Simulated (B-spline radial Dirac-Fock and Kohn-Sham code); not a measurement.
# Core and valence levels of Th⁶¹⁺

System: Th⁶¹⁺ in the configuration 1s2 2s2 2p6 3s2 3p6 3d10 4s1; nuclear rms radius 5.7848 fm (A = 232).

The computed values come from a radial atomic solver: Dirac-Fock ΔSCF + Breit + QED. Electron correlation is not included. Energies are counted from the vacuum level. Subshells whose hole state is unreliable or did not converge are left out.

All terms are in eV, carry their sign (relaxation lowers the binding energy) and add up to the binding energy; ⟨r⟩ is the mean radius of the orbital in the initial state.

```
  subshell  −ε (Koopmans)  relaxation    Gaunt  retardation      QED  binding energy  ⟨r⟩ (bohr)
    K (1s)       114224.3      -59.49  -489.19        46.51  -237.43        113484.7       0.014
   L1 (2s)        24338.2      -22.23   -60.29         4.68   -39.05         24221.3       0.058
L2 (2p1/2)        23577.7      -25.50  -100.96         9.79    -2.81         23458.2       0.047
L3 (2p3/2)        20121.1      -20.70   -65.22        15.22    -5.11         20045.3       0.057
M2 (3p1/2)         8402.2       -4.16   -22.24         1.95    -1.07          8376.7       0.140
M3 (3p3/2)         7564.0       -3.11   -14.31         3.46    -1.53          7548.5       0.156
M4 (3d3/2)         7055.9       -4.62   -10.83         1.18     0.53          7042.2       0.135
M5 (3d5/2)         6882.6       -4.12    -7.99         1.27     0.10          6871.8       0.140
   N1 (4s)         4320.4       -0.26    -4.95         0.57    -3.33          4312.5       0.294
```

For the deepest level, K (1s), the Breit terms make up -0.390 % of the binding energy, QED -0.209 % and orbital relaxation -0.052 %.

Spin-orbit splittings: 2p 3412.9 eV, 3p 828.1 eV, 3d 170.4 eV.

Going to the tabulated ground configuration of the next ion removes an electron from N1 (4s), computed at 4312.5 eV. NIST lists 4313 ± 4 eV as the ionisation energy of this species (semi-empirical), +0.54 eV from the computed value, within the stated uncertainty.
